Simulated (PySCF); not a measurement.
Order these species by their calculated properties.

All species are isolated and taken at one optimised geometry, non-relativistic unless stated. Electronic properties by PySCF.

Dipoles, sizes and rotational constants follow the conformer. The torsions of the flexible species, by atom-mapped SMILES:
- `[CH3:1][NH:2][c:3]1[cH:4][cH:5][s:6][cH:7]1`: C1–N2–C3–C4 28°
- `[CH3:1][O:2][C@@:3]1([F:4])[SiH2:5][C@H:6]1[CH:7]=[O:8]`: C1–O2–C3–F4 65°, Si5–C6–C7–O8 30°
- `[O:1]=[CH:2][O:3][Si@H:4]([F:5])[CH:6]1[CH2:7][CH2:8]1`: O1–C2–O3–Si4 1°, C2–O3–Si4–F5 179°, O3–Si4–C6–C7 169°
- `[CH3:1][O:2][C:3]1=[CH:4][Si@H:5]([F:6])[CH2:7][O:8]1`: C1–O2–C3–C4 178°
- `[CH2:1]=[CH:2][n+:3]1[cH:4][cH:5][n:6]([CH3:7])[n:8]1`: C1–C2–N3–C4 180°
- `[CH2:1]=[CH:2][CH2:3][O:4][C:5](=[O:6])[SiH2:7][F:8]`: C1–C2–C3–O4 126°, C2–C3–O4–C5 -85°, C3–O4–C5–O6 0°, O4–C5–Si7–F8 55°
- `[O:1]=[C:2]([OH:3])[C@:4]1([CH2:5][F:6])[CH2:7][SiH2:8]1`: O1–C2–C4–C5 170°, C2–C4–C5–F6 161°, H–O3–C2–O1 0°
- `[O:1]=[C:2]([OH:3])[C@@H:4]1[CH2:5][SiH2:6][C@H:7]1[F:8]`: O1–C2–C4–C5 36°, H–O3–C2–O1 1°

The conformers of `FC1=CC[C@@H](F)[C@]1(F)Cl`, `O=C1CO[C@@H](CF)[SiH2]1` and `CC1=NN(C)CC1` aren't listed.

(1) Rank by lowest singlet excitation, lowest first (TDDFT CAM-B3LYP/def2-SVPD at GFN2-xTB geometries).
A. `CC([SiH3])([SiH3])[SiH3]`
B. `O=CO[Si@H](F)C1CC1`
C. `CO[C@@]1(F)[SiH2][C@H]1C=O`
D. `CNC1=CSC=C1`

(2) By how much do the two ends of that ranking differ?

(3) Rank by HOMO energy, highest first (CAM-B3LYP/def2-SVPD at GFN2-xTB geometries).
A. `CO[C@@]1(F)[SiH2][C@H]1C=O`
B. `COC1=C[Si@H](F)CO1`
C. `FC[C@@H]1OCC([SiH2]1)=O`
D. `FC1=CC[C@@H](F)[C@]1(F)Cl`
E. `C=C[n+]1ccn(C)n1`
F. `[SiH3]C([SiH3])([SiH3])C`
G. `C=CCOC(=O)[SiH2]F`

(4) By how much do the two ends of that ranking differ?

(5) Rank by static isotropic polarisability, highest first (CAM-B3LYP/def2-SVPD at GFN2-xTB geometries).
A. `COC1=C[Si@H](F)CO1`
B. `c1ncsn1`
C. `CNc1ccsc1`
D. `O=CO[Si@H](F)C1CC1`
E. `CC1=NN(C)CC1`
F. `CC([SiH3])([SiH3])[SiH3]`
G. `O=C[C@@H]1[SiH2][C@@]1(OC)F`

(6) By how much do the two ends of that ranking differ?

(7) Rank by lowest triplet excitation (Tamm–Dancoff), lowest first (TDA CAM-B3LYP/def2-SVPD at GFN2-xTB geometries).
A. `F[C@H]1[C@@](F)(C(F)=CC1)Cl`
B. `O=C1CO[C@@H](CF)[SiH2]1`
C. `CC([SiH3])([SiH3])[SiH3]`
D. `O=CO[Si@H](F)C1CC1`
E. `CC1=NN(C)CC1`
F. `c1scc(NC)c1`
G. `C1[Si@H](F)COC=1OC`
H. `O=C(O)[C@]1(CF)C[SiH2]1`

(8) By how much do the two ends of that ranking differ?

(9) Rank by electronic spatial extent ⟨r²⟩ about the centre of nuclear charge, lowest first (CAM-B3LYP/def2-SVPD at GFN2-xTB geometries).
A. `C=C[n+]1ccn(C)n1`
B. `CNc1ccsc1`
C. `COC1=C[Si@H](F)CO1`
D. `CC([SiH3])([SiH3])[SiH3]`
E. `CO[C@@]1(F)[SiH2][C@H]1C=O`

(10) Rank by HOMO–LUMO gap, highest first (CAM-B3LYP/def2-SVPD at GFN2-xTB geometries).
A. `FC1=CC[C@@H](F)[C@]1(F)Cl`
B. `COC1=C[Si@H](F)CO1`
C. `C([C@]1(C[SiH2]1)C(O)=O)F`
D. `CC1=NN(C)CC1`
E. `O=C(O)[C@@H]1C[SiH2][C@H]1F`
F. `C1=NC=NS1`

Results:

(1) C (4.21 eV), D (4.85 eV), B (5.84 eV), A (7.54 eV).

(2) By 3.33 eV, between `CC([SiH3])([SiH3])[SiH3]` and `CO[C@@]1(F)[SiH2][C@H]1C=O`.

(3) B (-7.92 eV), C (-8.11 eV), A (-8.58 eV), G (-9.16 eV), D (-9.40 eV), F (-9.60 eV), E (-13.48 eV).

(4) By 5.56 eV, between `COC1=C[Si@H](F)CO1` and `C=C[n+]1ccn(C)n1`.

(5) F (104.8 au), C (84.7 au), G (82.0 au), A (78.6 au), E (75.9 au), D (73.3 au), B (50.4 au).

(6) By 54.4 au, between `CC([SiH3])([SiH3])[SiH3]` and `c1ncsn1`.

(7) B (2.65 eV), F (3.40 eV), E (3.64 eV), A (4.16 eV), G (4.39 eV), H (4.65 eV), D (5.29 eV), C (7.14 eV).

(8) By 4.49 eV, between `CC([SiH3])([SiH3])[SiH3]` and `O=C1CO[C@@H](CF)[SiH2]1`.

(9) A (957 bohr²), B (974 bohr²), D (1014 bohr²), E (1042 bohr²), C (1284 bohr²).

(10) E (9.80 eV), A (9.40 eV), F (9.12 eV), B (9.00 eV), C (8.83 eV), D (8.19 eV).

Cost: 13 timed runs behind this (TDDFT CAM-B3LYP/def2-SVPD; inputs of 7 to 17 atoms) took 8.7 s to 2.6 min of wall time each (median 75 s), on one thread of various AMD EPYC, Arm Neoverse and Intel Xeon processors (where recorded). Some hosts were shared with other jobs.
